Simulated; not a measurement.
Results of a calculation; reference values are marked as such.
Problem. These are the eigenvalues of the occupied orbitals of an atom or ion with whole-number occupations (eV). Level of theory: scalar-relativistic Kohn-Sham, r2SCAN, spin-polarised, spherical densities, finite nucleus; meta-GGA in the generalised Kohn-Sham scheme; Fermi nuclear charge, rms radius of each element as measured or else 0.836 A^(1/3) + 0.57 fm (a radial shooting solver on a logarithmic mesh with Libxc functionals).

orbital  eigenvalue
1s up     -121087.9
1s down   -121081.5
2s up     -28716.81
2s down   -28710.90
2p up     -25259.88
2p down   -25253.40
3s up     -11810.85

Which element is it, and in what charge state? The configuration may be excited. Open shells, if any, are filled with parallel spins first.

Solution. Z = 91, protactinium, charge +80: Pa80+ in [Ne] 3s1. The list shows which subshells hold electrons but not how many an open one holds; the 1s level, -4449.9 hartree, gives Z - s = 94.3 by -(Z - s)^2/2, which with screening and relativity narrows Z to a few neighbours, and the depths of the outer levels then fix element, charge and occupations together.

Run time: the run behind this took 0.1 s of wall time on one thread (processor not recorded).
